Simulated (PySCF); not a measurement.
Species: C6H10F2O.
Numbering: `[F:1][C@@H:2]1[CH2:3][CH2:4][CH2:5][O:6][CH2:7][C@H:8]1[F:9]` (hydrogens: H10 on C2; H11, H12 on C3; H13, H14 on C4; H15, H16 on C5; H17, H18 on C7; H19 on C8)

The calculation used PySCF 2.14.0, PBE0-D3(BJ)/def2-SVP geometry optimisation, gas phase.

Problem. List the bond lengths, angles and torsions at this level.

Solution. 
```
  bond  length (Å)   order
 F1–C2       1.381  single
 C2–C3       1.519  single
 C3–C4       1.524  single
 C4–C5       1.519  single
 C5–O6       1.405  single
 O6–C7       1.399  single
 C7–C8       1.521  single
 C8–F9       1.378  single
 C2–C8       1.517  single
C2–H10       1.104  single
C3–H11       1.101  single
C3–H12       1.105  single
C4–H13       1.102  single
C4–H14       1.103  single
C5–H15       1.101  single
C5–H16       1.110  single
C7–H17       1.107  single
C7–H18       1.102  single
C8–H19       1.105  single
```

Orders are formal, as drawn. A selection of angles:
```
   angle  degrees
F1–C2–C3    109.0
F1–C2–C8    107.5
C3–C2–C8    115.5
C2–C3–C4    113.4
C3–C4–C5    114.7
C4–C5–O6    113.6
C5–O6–C7    114.8
O6–C7–C8    115.4
C7–C8–F9    109.7
C2–C8–C7    114.9
C2–C8–F9    107.8
```

Dihedral angles: F1–C2–C3–C4 155° (antiperiplanar); C2–C3–C4–C5 67° (synclinal); C3–C4–C5–O6 -55° (synclinal); C4–C5–O6–C7 80° (synclinal); C5–O6–C7–C8 -92° (anticlinal); O6–C7–C8–F9 -87° (synclinal); F1–C2–C8–C7 164° (antiperiplanar).

Of the pairs four or more bonds apart, H16···H17 is among the closest relative to their van der Waals radii: 2.12 Å, 88 % of the sum of Bondi's values. The 7-membered ring C2–C3–C4–C5–O6–C7–C8 has internal angles of 113.4° to 115.5° (sum 802°, against 900° for a flat polygon); it is puckered, 0.30 Å rms from its mean plane, widest ring torsion 92°.

Point group: C1 (no symmetry element, even within 0.4 Å). Not checked by PBE0-D3(BJ)/def2-SVP frequencies. One conformer, not necessarily the lowest.

Timing: the PBE0-D3(BJ)/def2-SVP geometry optimisation behind this (19 atoms in its input) took 4.3 min on one thread (processor not recorded).
